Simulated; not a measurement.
Results of a calculation; reference values are marked as such.
Effect of the nuclear size on the thorium ion Th+, [Rn] 6d1 7s2. Level of theory: Dirac Kohn-Sham, exchange-only LDA, spin-unpolarised, spherical densities, finite nucleus; open shells are shared between the two j in proportion to 2j + 1; Fermi nuclear charge, rms radius 5.7848 fm (a radial shooting solver on a logarithmic mesh with Libxc functionals). The rms radius is varied about that value; shifts are against it.

\begin{tabular}{lrrrrrrrrr}
rms radius (fm) & total energy shift (eV) & density at nucleus (e/bohr^3) & 1s1/2 shift (meV) & 2s1/2 shift (meV) & 6s1/2 shift (meV) & 6p1/2 shift (meV) & 7s1/2 shift (meV) & 6d5/2 shift (meV) & 7p1/2 (empty) shift (meV) \\ \hline
4.6799 & -106 & 5.821e+06 & -41200 & -6800 & -18.5 & 1.94 & -2.09 & 1.84 & 0.757 \\
5.2989 & -47.8 & 5.445e+06 & -18600 & -3070 & -8.35 & 0.874 & -0.943 & 0.833 & 0.342 \\
5.7848 & 0 & 5.194e+06 & 0.000 & 0.000 & 0.000 & 0.000 & 0.000 & 0.000 & 0.000 \\
6.3286 & 55.8 & 4.949e+06 & 21800 & 3580 & 9.74 & -1.02 & 1.10 & -0.971 & -0.398 \\
6.7451 & 100 & 4.782e+06 & 39000 & 6420 & 17.5 & -1.82 & 1.97 & -1.74 & -0.714 \\
\end{tabular}

Slopes of the eigenvalues against <r^2> in GHz/fm^2, as finite differences over the two radii next to the reference (eigenvalue slopes, not the field-shift constants of lines): 1s1/2 816000, 2s1/2 134000, 6s1/2 365, 6p1/2 -38.2, 7s1/2 41.3, 6d5/2 -36.4, 7p1/2 (empty) -15.0.

Run times: 5 timed runs behind this needed 0.16 to 0.17 s of wall time each (median 0.16 s), on one thread (processor not recorded).
